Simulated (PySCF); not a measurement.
**Heavy-atom effects in In(NH2Me)Cl3 (C[NH2]->[In]([Cl])([Cl])[Cl], CH5Cl3InN)**

Geometry (Å), atoms numbered from 1 in this order:
```xyz
11

In   -0.1408   -0.4367   -1.6682
N    -0.2427   -0.4555    0.6155
C     0.3637    0.7387    1.2157
H     0.2100   -1.3096    0.9459
H    -1.2289   -0.5381    0.8698
H     0.3007    0.7331    2.3142
H     1.4173    0.7900    0.9092
H    -0.1489    1.6273    0.8228
Cl    2.1967   -0.3476   -1.9035
Cl   -1.3339    1.5527   -2.0286
Cl   -1.2952   -2.4397   -2.0619
```

Calculated values (PySCF 2.14.0): GIAO shieldings, PBE0/pcSseg-1 (x2c-TZVPall-2c with s functions decontracted on In), gas phase, Gaussian nuclear model, structure from PBE0-D3(BJ)/def2-SVP.

Equivalent atoms are averaged.

Isotropic shieldings, scalar-relativistic X2C:
```
   atoms  σ (ppm)
     In1     3063
      N2    220.2
      C3    156.2
   H4/H5    29.68
H6/H7/H8    28.47
```

(1) What does spin–orbit coupling add to each value?

(2) How much does spin–orbit coupling lower the total energy, and what happens to the HOMO–LUMO gap?

## Answers

(1) 
| atoms | place against the nearest atom past Zn | spin change | σ, full (ppm) |
| --- | --- | --- | --- |
| In1 | itself | +882 | 3945 |
| N2 | bonded | +0.1 | 220.3 |
| C3 | 2 bonds away | +0.6 | 156.7 |
| H4/H5 | 2 bonds away | +0.02 | 29.70 |
| H6/H7/H8 | 3 bonds away | +0.01 | 28.48 |

Spin change: spin–orbit X2C less spin-free X2C; at a heavy nucleus it also holds the spin-dependent field terms, which shield all compounds of the element alike (a few ppm at F already). Among H and C the largest spin change is at C3 (2 bonds away): shielded by 0.6 ppm, so its chemical shift falls against a spin-free estimate.

(2) With screened-nuclear spin–orbit coupling the energy falls by 19.7 eV, nearly all of it in the cores of the heavy atoms; the gap goes from 6.92 to 6.91 eV.

Of two timed runs behind this (inputs of 11 atoms), the shorter needed 51 s of wall time and the longer 2.7 min, on one thread of Intel Xeon 6975P-C. The hosts were shared with other jobs.
